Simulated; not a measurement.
Values are calculated unless marked as measured or tabulated.
Cf3+, configuration [Xe] 4f14 5d10 5f11 6p6 (not the ground configuration). Code: a radial shooting solver on a logarithmic mesh with Libxc functionals. Model: scalar-relativistic Kohn-Sham, LDA (Slater exchange, Perdew-Wang correlation), spin-unpolarised, spherical densities, finite nucleus; Fermi nuclear charge, rms radius 5.84 fm (estimated from 0.836 A^(1/3) + 0.57 fm).

Normalised radial functions P(r) = r R(r), r in bohr:

```
   r/bohr * 6p (the largest magnitude, 0.939, reaches the edge; | marks zero)
 0.002023                             *
 0.002355                             *
 0.002742                             *
 0.003192                             |*
 0.003716                             |*
 0.004326                             |*
 0.005036                             |*
 0.005862                             |*
 0.006825                             | *
 0.007945                             | *
 0.009249                             | *
  0.01077                             |  *
  0.01254                             |  *
  0.01459                             |   *
  0.01699                             |   *
  0.01994                             |    *
  0.02321                             |    *
  0.02702                             |    *
  0.03145                             |    *
  0.03662                             |   *
  0.04263                             |  *
  0.04963                             |*
  0.05777                            *|
  0.06726                          *  |
   0.0783                        *    |
  0.09115                      *      |
   0.1061                      *      |
   0.1235                        *    |
   0.1438                           * |
   0.1674                             | *
   0.1949                             |      *
   0.2287                             |        *
   0.2663                             |        *
     0.31                             |    *
   0.3609                            *|
   0.4201                     *       |
   0.4891                *            |
   0.5694               *             |
   0.6629                   *         |
   0.7717                            *|
   0.8983                             |        *
    1.046                             |                 *
    1.218                             |                        *
    1.417                             |                          *
     1.65                             |                        *
    1.921                             |                    *
    2.236                             |               *
    2.624                             |         *
    3.055                             |     *
    3.557                             |  *
     4.14                             |*
     4.82                             *
    5.611                             *
    6.533                             *
    7.605                             *
```

6p: eigenvalue -51.739 eV, 4 radial nodes at r = 0.0547, 0.155, 0.353, 0.788 bohr, <r> = 1.60 bohr, 90 % of the charge inside 2.31 bohr.

Time and hardware: the run behind this took 0.26 s on one thread (processor not recorded).
